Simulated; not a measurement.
`CCCCF` + `NBO` → `NBOCCF` + `CC`  (substitution at a C–C bond)

Calculated with an electronic-structure code (gas phase, PBE0-D4/def2-TZVP geometries, no zero-point term in ΔE). CBS: MP2 limit from def2 TZ/QZ plus the TZ coupled-cluster correction, frozen cores. This one scheme is used for every species. DFT in def2-TZVPP. B3LYP here is the variant with VWN-RPA as its local correlation; programs differ in this. One conformer a species, not always the lowest.

CCSD(T)/CBS gives +11.6 kcal/mol.

Task: Another level gave +11.0 kcal/mol. Which?
A. MP2/def2-TZVPP
B. B3LYP/def2-TZVPP
C. ωB97X-V/def2-TZVPP
D. SCS-MP2/def2-TZVPP

Result: D. SCS-MP2/def2-TZVPP 11.0, ωB97X-V 9.8, MP2/def2-TZVPP 12.2, B3LYP 8.7 kcal/mol.

Largest T1 diagnostic among the species: 0.012.

In def2-TZVPP, CCSD(T) changes the Hartree–Fock value by +2.6 kcal/mol (the triples alone add +0.1 kcal/mol) and MP2 changes it by +3.9 kcal/mol.

CCSD(T)/CBS has its own doubt, a few kJ/mol and more with outer-core shells, so smaller differences from it don't rank the levels.

Wall-clock times of runs on species here (7 to 14 atoms): PBE0-D4/def2-TZVPP single point (4 runs), 0.65 to 3.3 s each; CCSD(T)/def2-TZVPP single point (4 runs), 6 s to 5.5 min each. They ran on 2 to 4 threads of Arm Neoverse V1 or Arm Neoverse V2 (where recorded). Some hosts were shared with other jobs. The program was a development build.
